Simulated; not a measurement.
Exchange energies: the exact (Fock) value of the Kohn-Sham orbitals and density-functional approximations, in hartree. Species: H 1s1; Ra [Rn] 7s2; Rf3+ [Rn] 5f14 7s1; Zn [Ar] 3d10 4s2. All-electron calculation, non-relativistic Kohn-Sham, PBE, spin-polarised, spherical densities, point nucleus. Program: a radial shooting solver on a logarithmic mesh with Libxc functionals. Every spin shell is full or empty, so the densities are truly spherical. Functionals are evaluated on that one density, not self-consistently.

functional,H,Ra,Rf3+,Zn
exact,-0.306825,-401.304,-527.299,-69.4351
LDA,-0.26378,-386.51,-509.62,-65.536
B88,-0.30537,-401.39,-527.68,-69.751
RPBE,-0.30702,-400.23,-526.17,-69.621
WC,-0.29557,-398.76,-524.48,-68.966
AM05,-0.27368,-387.22,-510.44,-65.900
SOGGA,-0.28776,-394.17,-518.87,-67.809
B86b,-0.30468,-401.12,-527.29,-69.768
G96,-0.30654,-403.02,-529.92,-69.902
APBE,-0.30657,-402.06,-528.42,-70.044
TPSS,-0.30755,-399.34,-524.82,-69.676
revTPSS,-0.30743,-397.55,-522.74,-69.160
MS2,-0.30776,-398.47,-523.80,-69.417
Tao-Mo,-0.30777,-397.81,-523.05,-69.278
TASK,-0.30751,-394.08,-518.74,-67.755
MVS,-0.30759,-401.40,-527.50,-69.610

Cost: 4 timed runs behind this took 0.11 to 0.57 s of wall time each, on one thread (processor not recorded).
